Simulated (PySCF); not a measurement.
**Relativistic terms along the 10-electron series**

Hartree-Fock calculated with PySCF 2.14 for the closed shells 1s1/2, 2s1/2, 2p1/2, 2p3/2, each ion in its own even-tempered s, p basis with a Gaussian nucleus. DC is four-component Dirac-Coulomb; Gaunt and Breit enter at first order (for levels, after relaxing the spinors in their mean field); X2C-1e keeps the bare 1/r₁₂; QED is absent.

Interval 3p3/2 − 3p1/2 (empty levels) in eV:

| ion | bare X2C-1e | screened X2C-1e | DC | DC+Breit | bare/DC+Breit | screened/DC+Breit |
| --- | --- | --- | --- | --- | --- | --- |
| P⁵⁺ | 0.1186 | 0.1027 | 0.1006 | 0.09559 | 1.241 | 1.075 |
| V¹³⁺ | 1.546 | 1.411 | 1.397 | 1.353 | 1.143 | 1.043 |
| Ge²²⁺ | 8.012 | 7.504 | 7.463 | 7.293 | 1.099 | 1.029 |
| Nb³¹⁺ | 25.65 | 24.36 | 24.29 | 23.85 | 1.075 | 1.021 |
| Sb⁴¹⁺ | 69.89 | 67.03 | 66.94 | 65.96 | 1.060 | 1.016 |
| Pr⁴⁹⁺ | 136.1 | 131.3 | 131.2 | 129.5 | 1.051 | 1.013 |
| Dy⁵⁶⁺ | 228.1 | 220.6 | 220.8 | 218.2 | 1.046 | 1.011 |
| Ac⁷⁹⁺ | 943.9 | 918.9 | 922.2 | 913.2 | 1.034 | 1.006 |
| Sg⁹⁶⁺ | 2328 | 2270 | 2284 | 2263 | 1.029 | 1.003 |

Q: Estimate the missing row, Ir⁶⁷⁺.

A: The calculation gives bare X2C-1e 468.9; screened X2C-1e 455.3; DC 456.2; DC+Breit 451.4; bare/DC+Breit 1.039; screened/DC+Breit 1.009.

The bare one-electron operator overshoots most at low Z (ratio 1.24 for P⁵⁺, 1.03 for Sg⁹⁶⁺), because the two-electron spin-orbit terms, set mainly by the inner electrons, fall against the nuclear term as σ/Z; here (ratio − 1) × Z is 3.6 for the first ion and 3.0 for the last. From Z = 23 to 106 the DC+Breit interval grows as Z to the power 4.86.

Cost: 10 timed runs behind this took 80 s to 3.6 min of wall time each (median 2.4 min), on one thread of various Arm Neoverse and Intel Xeon processors. The hosts were shared with other jobs.
